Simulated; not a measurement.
The numbers below are computed, except where a source is named.
Question: Coulomb parameter of the 5f shell of the einsteinium ion Es+ in the model configuration [Rn] 5f10 7s1 7p1, as a second difference U = [E(n + 1) + E(n - 1) - 2 E(n)] / (1)^2 with all orbitals relaxed. "Bare": the charge of the atom changes with n. "Screened": the 7p shell takes up the change at fixed total charge, which measures U(5f,5f) + U(7p,7p) - 2 U(5f,7p). Code: a radial shooting solver on a logarithmic mesh with Libxc functionals. Model: scalar-relativistic Kohn-Sham, PBE, spin-unpolarised, spherical densities, finite nucleus; Fermi nuclear charge, rms radius 5.85 fm (estimated from 0.836 A^(1/3) + 0.57 fm). Estimate both.

Answer: U(bare) = 13.453 eV, U(screened by 7p) = 6.193 eV, against the Slater integral F0(5f,5f) = 22.599 eV with frozen orbitals.

Cost: 5 timed runs behind this took 0.19 to 0.21 s of wall time each (median 0.2 s), on one thread (processor not recorded).
